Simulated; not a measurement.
**Ligand exchange: C2H7N + SiH(CH3)(NH2)2 → C2H8N2 + SiH2(CH3)(NH2)**

Species: C2H7N (ethanamine) `CCN`, singlet; SiH(CH3)(NH2)2, singlet; C2H8N2 (ethylenediamine) `NCCN`, singlet; SiH2(CH3)(NH2), singlet. The partners trade H for NH2: C–H and Si–NH2 bonds give way to C–NH2 and Si–H.

Shapes, held fixed at every level: PBE0-D4/def2-TZVP. Flexible molecules stand in one conformer, not always the lowest. Programs: an electronic-structure code. The zero-point and thermal change to 298 K, harmonic and unscaled (PBE0-D4/def2-TZVP), is -2.2 kJ/mol.

```
               level                   kind  ΔH(298 K) (kJ/mol)  less CCSD(T)/CBS estimate
         HF/def2-SVP           Hartree–Fock              +122.5                      -16.7
    SPW92/def2-TZVPP                    LDA              +129.7                       -9.5
 B3LYP-D4/def2-TZVPP          global hybrid              +137.3                       -1.9
   B2PLYP/def2-TZVPP          double hybrid              +138.6                       -0.6
      MP2/def2-TZVPP    perturbation theory              +141.7                       +2.5
       CCSD/def2-SVP  coupled cluster or CI              +117.1                      -22.1
  CCSD(T)/def2-TZVPP  coupled cluster or CI              +136.1                       -3.1
CCSD(T)/CBS estimate  coupled cluster or CI              +139.2                        0.0
```

The highest level, CCSD(T)/CBS estimate, gives ΔH(298 K) = +139.2 kJ/mol; the levels span +117.1 to +141.7. The column of differences is taken from that level and isn't an error. No measured value is set beside it here. The CBS estimate extrapolates MP2 from def2-TZVPP and def2-QZVPP and adds CCSD(T) − MP2 in the triple-zeta set, cores frozen.

Time and hardware: 24 of the runs behind this (inputs of 10 to 12 atoms) took 0.65 s to 1.8 min of wall time each (median 3.6 s), on 2 to 4 threads of Arm Neoverse V1 or Arm Neoverse V2 (where recorded). Of these: CCSD(T)/def2-SVP single point (4 runs), 1.2 to 3.3 s each; PBE0-D4/def2-TZVP vibrational analysis (4 runs), 47 s to 1.8 min each. Each time covers all that its run computed. Some hosts were shared, so the times are rough. The program was a development build.
